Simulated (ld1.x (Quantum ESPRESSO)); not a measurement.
Ir: PAW pseudisation with PBE, scalar-relativistic reference atom.

ld1.x (Quantum ESPRESSO) 7.5 was run on this input:

```
&input
   title='Ir', zed=77., rel=1, dft='PBE', iswitch=3,
   config='[Xe] 4f14 5d7 6s1.5 6p0',
   nld=4, rlderiv=2.35, eminld=-9.0, emaxld=5.0, deld=0.04
 /
 &inputp
   pseudotype=3, lpaw=.true., tm=.true., lloc=-1, rcloc=1.80,
   nlcc=.true., new_core_ps=.true.,
   which_augfun='BESSEL', rmatch_augfun=0.60,
   file_pseudopw='Ir.UPF', file_wfcaegen='ae.wfc', file_wfcncgen='nc.wfc', file_beta='beta', file_chi='chi', file_wfcusgen='us.wfc'
 /
8
5S  1  0   2.00   0.00  1.60  1.90  0.0
6S  2  0   1.50   0.00  1.60  1.90  0.0
5P  2  1   6.00   0.00  1.65  2.15  0.0
6P  3  1   0.00   0.00  1.65  2.15  0.0
5D  3  2   7.00   0.00  1.85  1.95  0.0
5D  3  2   0.00   0.55  1.85  1.95  0.0
4F  4  3  14.00   0.00  0.85  0.95  0.0
4F  4  3   0.00  -1.20  0.85  0.95  0.0
 &test
   configts(1)='4f14 5s2 5p6 5d7 6s1.5 6p0'
 /
```

Command:

```bash
ld1.x < Ir.in > Ir.out
```

Resulting log (shortened: banner, matrices, multipoles, cross overlaps and the repeated all-electron block are left out):

```
Program LD1 v.7.5
     --------------------------- All-electron run ----------------------------

     Ir
     scalar relativistic calculation

     atomic number is 77.00
     dft =PBE   lsd =0 sic =0 latt =0  beta=0.20 tr2=1.0E-14
     Exchange-correlation= PBE
                           (   1   4   3   4   0   0   0)
     mesh =1277 r(mesh) = 100.10249 a.u. xmin = -7.00 dx = 0.01250
     1 Ry =  13.60569312 eV, c = 137.03599908

     n l     nl                  e(Ry)          e(Ha)          e(eV)
     1 0     1S 1( 2.00)     -5596.3910     -2798.1955    -76142.7782
     2 0     2S 1( 2.00)      -979.2251      -489.6125    -13323.0359
     2 1     2P 1( 6.00)      -850.6168      -425.3084    -11573.2310
     3 0     3S 1( 2.00)      -229.2594      -114.6297     -3119.2337
     3 1     3P 1( 6.00)      -191.6610       -95.8305     -2607.6807
     4 0     4S 1( 2.00)       -49.1406       -24.5703      -668.5920
     4 1     4P 1( 6.00)       -36.8122       -18.4061      -500.8551
     3 2     3D 1(10.00)      -150.3143       -75.1571     -2045.1300
     5 0     5S 1( 2.00)        -7.4967        -3.7483      -101.9973
     5 1     5P 1( 6.00)        -4.3164        -2.1582       -58.7275
     4 2     4D 1(10.00)       -21.6810       -10.8405      -294.9857
     4 3     4F 1(14.00)        -4.8649        -2.4325       -66.1908
     5 2     5D 1( 7.00)        -0.8163        -0.4081       -11.1060
     6 0     6S 1( 1.50)        -0.7240        -0.3620        -9.8504
     6 1     6P 1( 0.00)        -0.2993        -0.1497        -4.0724

     final scf error:  8.5E-15 reached in  24 iterations

     Etot =  -35654.812181 Ry,  -17827.406091 Ha, -485108.432894 eV

     Ekin =   39650.663685 Ry,   19825.331842 Ha,  539474.762216 eV
     Encl =  -88463.609922 Ry,  -44231.804961 Ha,-1203608.729148 eV
     Eh   =   13850.015180 Ry,    6925.007590 Ha,  188439.056289 eV
     Exc  =    -691.881124 Ry,    -345.940562 Ha,   -9413.522252 eV

     normalization and overlap integrals

     s(1S/1S) =  1.000000  <r> =   0.0174  <r2> =    0.0004  r(max) =   0.0108
     s(2S/2S) =  1.000000  <r> =   0.0736  <r2> =    0.0064  r(max) =   0.0620
     s(2P/2P) =  1.000000  <r> =   0.0662  <r2> =    0.0054  r(max) =   0.0514
     s(3S/3S) =  1.000000  <r> =   0.1904  <r2> =    0.0415  r(max) =   0.1749
     s(3P/3P) =  1.000000  <r> =   0.1913  <r2> =    0.0424  r(max) =   0.1749
     s(4S/4S) =  1.000000  <r> =   0.4233  <r2> =    0.2022  r(max) =   0.3990
     s(4P/4P) =  1.000000  <r> =   0.4505  <r2> =    0.2307  r(max) =   0.4195
     s(3D/3D) =  1.000000  <r> =   0.1733  <r2> =    0.0352  r(max) =   0.1414
     s(5S/5S) =  1.000000  <r> =   0.9779  <r2> =    1.0733  r(max) =   0.8880
     s(5P/5P) =  1.000000  <r> =   1.1339  <r2> =    1.4557  r(max) =   1.0062
     s(4D/4D) =  1.000000  <r> =   0.4784  <r2> =    0.2647  r(max) =   0.4247
     s(4F/4F) =  1.000000  <r> =   0.5352  <r2> =    0.3511  r(max) =   0.3940
     s(5D/5D) =  1.000000  <r> =   1.6946  <r2> =    3.4327  r(max) =   1.2920
     s(6S/6S) =  1.000000  <r> =   2.7926  <r2> =    8.8747  r(max) =   2.3542
     s(6P/6P) =  1.000000  <r> =   3.9891  <r2> =   18.3708  r(max) =   3.2178

     ------------------------ End of All-electron run ------------------------

     --------------------- Generating PAW atomic setup --------------------

      Generating local potential from pseudized AE potential:
      Matching radius rcloc =   1.8000

      Local pseudo, rcloc= 1.788 Estimated cut-off energy=     7.79 Ry

      Computing core charge for nlcc:

       r > 0.28 : true rho core
      Core charge pseudized with two Bessel functions
      Integrated core pseudo-charge :  32.32
      Wfc-us  5S rcutus= 1.880  Estimated cut-off energy=    16.46 Ry
      Wfc-us  6S rcutus= 1.880  Estimated cut-off energy=    33.49 Ry
      Wfc-us  5P rcutus= 2.130  Estimated cut-off energy=    19.53 Ry
      Wfc-us  6P rcutus= 2.130  Estimated cut-off energy=    36.53 Ry
      Wfc-us  5D rcutus= 1.927  Estimated cut-off energy=    31.19 Ry
      Wfc-us  5D rcutus= 1.927  Estimated cut-off energy=    40.64 Ry
      Wfc-us  4F rcutus= 0.957  Estimated cut-off energy=   176.75 Ry
      Wfc-us  4F rcutus= 0.957  Estimated cut-off energy=   284.89 Ry

     Required augmentation: BESSEL   radius:    0.600000
     Suggested rho cutoff for augmentation: 425.58 Ry

     Estimated PAW energy =-1575.911154 Ryd

     ------------------- End of pseudopotential generation -------------------

     Computing logarithmic derivative in   2.33956
     Computing logarithmic derivative in   2.33956
     Computing the partial wave expansion
     R is outside the sphere for l=    0 j= 0.00
     R is outside the sphere for l=    0 j= 0.00
     R is outside the sphere for l=    1 j= 0.00
     R is outside the sphere for l=    1 j= 0.00
     R is outside the sphere for l=    2 j= 0.00
     R is outside the sphere for l=    2 j= 0.00
     R is outside the sphere for l=    3 j= 0.00
     R is outside the sphere for l=    3 j= 0.00

     ---------------------- Testing the pseudopotential ----------------------

     Ir
     scalar relativistic calculation

     atomic number is 77.00   valence charge is 31.00
     dft = SLA  PW   PBX  PBC   lsd =0 sic =0 latt =0  beta=0.20 tr2=1.0E-14
     mesh =1277 r(mesh) = 100.10249 xmin = -7.00 dx = 0.01250

     n l     nl             e AE (Ry)        e PS (Ry)    De AE-PS (Ry)
     4 3     4F   1(14.00)       -4.86494       -4.86486       -0.00007
     1 0     5S   1( 2.00)       -7.49666       -7.49662       -0.00004
     2 1     5P   1( 6.00)       -4.31639       -4.31631       -0.00008
     3 2     5D   1( 7.00)       -0.81628       -0.81625       -0.00003
     2 0     6S   1( 1.50)       -0.72399       -0.72400        0.00001
     3 1     6P   1( 0.00)       -0.29931       -0.29934        0.00002

     eps = 5.7E-15  iter = 15

     Etot =  -35654.812181 Ry,  -17827.406091 Ha, -485108.432894 eV
     Etotps = -1575.911168 Ry,    -787.955584 Ha,  -21441.363747 eV

     Ekin =    1616.681021 Ry,     808.340510 Ha,   21996.065844 eV
     Encl =   -3387.626236 Ry,   -1693.813118 Ha,  -46091.002984 eV
     Ehrt =     886.915270 Ry,     443.457635 Ha,   12067.096991 eV
     Ecxc =    -691.881223 Ry,    -345.940612 Ha,   -9413.523599 eV
     (Ecc =    -206.975665 Ry,    -103.487832 Ha,   -2816.047381 eV)

     ---------------------- End of pseudopotential test ----------------------
```

The ghost test of this file was not conclusive. Its overlap operator is not positive definite in a basis up to 400 Ry (lowest eigenvalue p -0.98), so the file is unfit for use: the generalised eigenproblem breaks down once the basis is large enough, and its test numbers describe a broken file.

Generation and configuration tests took about 2.5 s on one core of a shared server CPU.
